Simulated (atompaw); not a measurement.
## Pseudopotential generation for Mg (Z = 12): PAW (atompaw), LDA (PW92), scalar-relativistic.

Mg (Z = 12), PAW, made with atompaw 4.2.0.5 (LDA (PW92), scalar-relativistic). Core [He], reference 2s2 2p6 3s2 3p0. Waves: 2s (bound): rc 0.75 bohr; 3s (bound): rc 1.05 bohr; 2p (bound): rc 0.75 bohr; 3p (bound, empty): rc 1.40 bohr. Local part: troulliermartins scheme with l = 2 at 0 Ry, radius 0.95 bohr. Core correction: smooth core density matched at 1.05 bohr. Augmentation charge: sinc compensation charge, radius 1.10 bohr; PAW radius 1.40 bohr; waves and projectors: custom rrkj gramschmidtortho.

Task: Does this generation succeed?

Result: No. atompaw 4.2.0.5 stopped with "atompaw: The overlap operator has at least one negative eigenvalue!": the overlap operator built from these waves and projectors is not positive definite.

The atompaw run behind this lasted 1.9 s of wall time on one thread (processor not recorded).
